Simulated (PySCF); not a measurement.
# The 28-electron isoelectronic series, spin-free X2C

Calculated with PySCF 2.14 from differences of total energies of unrestricted determinants, without spin-orbit coupling. Each ion has its own even-tempered basis scaled to its charge (17s13p7d4f3g for the first); frozen: [Ne]. Ionisation energies in eV.

```
  ion   configuration      UHF      LDA      PBE     PBE0   r2SCAN  MP2 (outer shells)  NIST (with spin-orbit, Breit and QED)
Am⁶⁷⁺  [Ar] 3d10 (1S)   8140.5   8135.1   8134.5   8136.6   8137.6              8142.2                          8040 ± 40 (t)
Cm⁶⁸⁺  [Ar] 3d10 (1S)   8369.1   8363.6   8362.9   8365.1   8366.1              8370.8                          8270 ± 50 (t)
Bk⁶⁹⁺  [Ar] 3d10 (1S)   8600.9   8595.2   8594.6   8596.8   8597.8              8602.5                          8500 ± 50 (t)
Cf⁷⁰⁺  [Ar] 3d10 (1S)   8835.9   8830.1   8829.5   8831.7   8832.7              8837.6                          8730 ± 60 (t)
Es⁷¹⁺  [Ar] 3d10 (1S)   9074.2   9068.3   9067.7   9069.9   9071.0              9075.9                          8960 ± 60 (t)
Md⁷³⁺  [Ar] 3d10 (1S)   9560.6   9554.4   9553.8   9556.1   9557.2              9562.3                          9430 ± 90 (t)
No⁷⁴⁺  [Ar] 3d10 (1S)   9808.7   9802.4   9801.8   9804.2   9805.3              9810.4                          9680 ± 90 (t)
Lr⁷⁵⁺  [Ar] 3d10 (1S)  10060.1  10053.7  10053.1  10055.4  10056.6             10061.8                         9920 ± 100 (t)
Db⁷⁷⁺  [Ar] 3d10 (1S)  10572.8  10566.1  10565.5  10568.0  10569.2             10574.5                        10420 ± 120 (t)
```

Interpolate the row of Fm⁷²⁺.

configuration [Ar] 3d10 (1S); UHF 9315.8; LDA 9309.7; PBE 9309.1; PBE0 9311.4; r2SCAN 9312.5; MP2 (outer shells) 9317.4; NIST (with spin-orbit, Breit and QED) 9200 ± 70 (t).

Each ion has its own basis, so a series isn't perfectly smooth.

NIST values marked (s) are semi-empirical, (t) theoretical. Open shells are high-spin determinants of the terms that Hund's rules give.

Spin-orbit coupling of the open shells is absent from the calculated values and included in NIST's; it grows fast with Z.
